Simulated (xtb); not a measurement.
The aim was a calculation of C₃H₃ (SMILES C1=C[CH-]1), charge -1, singlet, geometry from GFN2-xTB, atoms displaced at random by about 0.06 Å a coordinate with xtb with GFN2-xTB.

xtb was given this input:
```
$ xtb mol.xyz --gfn 2 --chrg -1 --uhf 0 --ohess --alpb waer --json

# file mol.xyz
6

C      0.11394632    -0.02155966     0.95209364
C      0.08188735    -0.62619712    -0.55512377
C     -0.04257015     0.70490634    -0.37451691
H     -1.03769315     0.03249201     1.50510619
H     -0.12390810    -1.51517611    -1.04382675
H     -0.16526488     1.50819874    -1.07227891
```

It wrote (shortened):

```
   ID    Z sym.   atoms
    1    6 C      1-3
    2    1 H      4-6

           -------------------------------------------------
          |                Calculation Setup                |
           -------------------------------------------------

########################################################################
[ERROR] Program stopped due to fatal error
-2- Could not setup defaults
-1- solv_model_loadInternalParam: solvent: 'waer' is not parametrized
########################################################################
```

Q: Why isn't this the intended calculation, and what should change?

A: The solvent name is misspelt. The program stops before any SCF cycle: `-1- solv_model_loadInternalParam: solvent: 'waer' is not parametrized`. Mend: a solvent from the ALPB list, or none as in the mended run.
```diff
-$ xtb mol.xyz --gfn 2 --chrg -1 --uhf 0 --ohess --alpb waer --json
+$ xtb mol.xyz --gfn 2 --chrg -1 --uhf 0 --ohess --json
```
The mended run converges to -7.90681 Eh.
